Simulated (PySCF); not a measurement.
## Inner-shell spinors of the heavy atoms in `[CH3][In]([CH3])[PH2]`, C₂H₈InP

Cartesian coordinates in Å; atom numbers follow the order of the lines, from 1:
```xyz
12

In   -0.0477   -0.0907    0.1243
C     2.1191   -0.1646    0.0435
H     2.4526   -1.0142   -0.5704
H     2.5202   -0.3044    1.0597
H     2.5326    0.7654   -0.3723
C    -1.1998    1.7408   -0.0162
H    -2.2789    1.5386    0.0228
H    -0.9677    2.2670   -0.9548
H    -0.9324    2.4072    0.8189
P    -1.3001   -2.2313    0.5854
H    -2.2946   -1.9712   -0.4081
H    -0.4877   -3.0254   -0.2819
```

Calculated values (PySCF integrals, density fitting): core levels, PBE0/pcSseg-1 (x2c-TZVPall-2c with s functions decontracted on In), gas phase, Gaussian nuclear model, PBE0-D3(BJ)/def2-SVP geometry.

Spinor energies are not binding energies: they lack relaxation and carry the functional's self-interaction error, while the splittings of deep shells compare well with spectra.

Task: List the spinor energies −ε of In1 between 25 eV and 9 keV with their spin–orbit splittings (2c X2C, spin–orbit coupling included (SNSO)).

Result: 
```tsv
shell	−ε (eV)	splitting (eV)
2s	4184.6	
2p1/2	3899.3	210.46
2p3/2	3688.8	
3s	804.0	
3p1/2	688.6	38.44
3p3/2	650.2	
3d3/2	446.6	7.72
3d5/2	438.9	
4s	125.84	
4p1/2	87.67	6.75
4p3/2	80.93
```

Timing: the PySCF run behind this (12 atoms in its input) took 1.7 min (wall time) on one thread of Arm Neoverse V2, with a peak memory of 1.3 GiB. The host was shared, so the time is rough.
